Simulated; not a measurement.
Results of a calculation; reference values are marked as such.
Ce32+, 26 electrons, occupied as [Ar] 3d8.

Code: a radial shooting solver on a logarithmic mesh with Libxc functionals. Model: Dirac Kohn-Sham, PBEsol, spin-unpolarised, spherical densities, point nucleus; open shells fill j = l - 1/2 first.

Energy parts (hartree):
| part | energy |
|---|---|
| total | -8242.6277 |
| kinetic | 8879.5707 |
| electron-nucleus | -18767.0139 |
| Hartree | 1806.8381 |
| exchange-correlation | -162.0226 |

Orbitals (lengths in bohr, moments of r in powers of bohr):
orbital	occ.	eigenvalue (hartree)	<1/r>	<r^2>
1s1/2	2	-1526.349	63.34	0.0008210
2s1/2	2	-283.6211	14.98	0.01291
2p1/2	2	-270.7553	14.96	0.009457
2p3/2	4	-254.2351	13.55	0.01070
3s1/2	2	-93.71905	5.590	0.08306
3p1/2	2	-88.40488	5.513	0.07732
3p3/2	4	-84.88984	5.162	0.08370
3d3/2	4	-75.93593	5.038	0.06617
3d5/2	4	-75.15209	4.949	0.06791
4s1/2	0	-45.30678	2.737	0.3266
4p1/2	0	-43.12409	2.683	0.3267
4p3/2	0	-41.97024	2.566	0.3451

The highest occupied level is 3d5/2 at -2045.0 eV. For comparison, the ionisation energy in NIST's Atomic Spectra Database is 2087 eV (theoretical). In exact Kohn-Sham theory the highest level is minus the ionisation energy, but local and semilocal functionals leave it too shallow, through self-interaction and a potential that decays too fast; potentials with the right tail come closer. Summed over all electrons, <r^2> = 1.281 bohr^2, which gives a Langevin (diamagnetic) susceptibility term of -1.01 x 10^-6 cm^3/mol.

Beside tabulated values, note that spin-unpolarised runs miss the spin-polarisation part of the exchange energy of open shells.

Run time: the run behind this took 0.07 s of wall time on one thread (processor not recorded).
